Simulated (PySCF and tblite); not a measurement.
The numbers below are computed, except where a source is named.
Stationary points of C8H9F at PBE0-D3(BJ)/def2-SVP, in Å:

Structure A

```
 1 C     2.449   -0.420   -0.239
 2 C     1.012   -0.146    0.108
 3 C     0.176   -1.304    0.372
 4 C    -1.145   -1.440    0.059
 5 C    -1.973   -0.439   -0.570
 6 C    -1.813    0.890   -0.399
 7 C    -0.857    1.417    0.621
 8 F    -1.022    2.772    0.781
 9 C     0.523    1.115    0.140
10 H     3.011    0.511   -0.393
11 H     2.533   -1.031   -1.152
12 H     2.941   -0.985    0.570
13 H     0.697   -2.205    0.717
14 H    -1.039    0.922    1.597
15 H    -1.584   -2.436    0.179
16 H    -2.760   -0.795   -1.242
17 H    -2.384    1.624   -0.976
18 H     1.131    1.972   -0.169
```

Structure B

```
 1 C     2.478   -0.381   -0.309
 2 C     1.019   -0.179   -0.013
 3 C     0.159   -1.276    0.127
 4 C    -1.236   -1.120    0.338
 5 C    -1.997   -0.303   -0.653
 6 C    -1.799    1.012   -0.528
 7 C    -0.844    1.316    0.571
 8 F    -1.118    2.445    1.264
 9 C     0.535    1.086    0.329
10 H     2.666   -0.335   -1.394
11 H     2.826   -1.363    0.041
12 H     3.098    0.396    0.163
13 H     0.616   -2.265    0.243
14 H    -1.129    0.059    1.148
15 H    -1.754   -2.005    0.734
16 H    -2.583   -0.779   -1.444
17 H    -2.175    1.801   -1.183
18 H     1.240    1.890    0.567
```

Structure C

```
 1 C     2.473   -0.332   -0.205
 2 C     1.010   -0.194    0.114
 3 C     0.180   -1.264    0.091
 4 C    -1.249   -1.176    0.539
 5 C    -1.999   -0.326   -0.441
 6 C    -1.757    0.996   -0.552
 7 C    -0.669    1.658    0.121
 8 F    -0.864    2.969    0.326
 9 C     0.552    1.146    0.425
10 H     2.752    0.271   -1.083
11 H     2.746   -1.378   -0.403
12 H     3.089    0.025    0.637
13 H     0.565   -2.229   -0.255
14 H    -1.291   -0.699    1.536
15 H    -1.699   -2.174    0.623
16 H    -2.761   -0.784   -1.079
17 H    -2.372    1.626   -1.202
18 H     1.286    1.869    0.797
```

The path came from a restrained scan, a climbing-image band and a saddle search at GFN2-xTB; energies are PBE0/pcSseg-1 + D3(BJ)//PBE0-D3(BJ)/def2-SVP, thermal terms GFN2-xTB.

Task: Which structure is a saddle point, and along which motion?

Result: B: one imaginary mode (1186i cm⁻¹ at GFN2-xTB, mostly on H14, C4), along the shift of hydrogen on C4 from C4 to C7.

Task: Give their symmetry and energies above the lowest.

Result: A C1, 2.2 kcal/mol; B C1, 36.9 kcal/mol; C C1, 0.0 kcal/mol.

Tunnelling of the moving H, left out here, will speed the real process.

Timing: the calculation behind this (18 atoms in its input) took 4.2 min on one thread of AMD EPYC 9R45, with a peak memory of 0.92 GiB. The host was shared, so the time is rough.
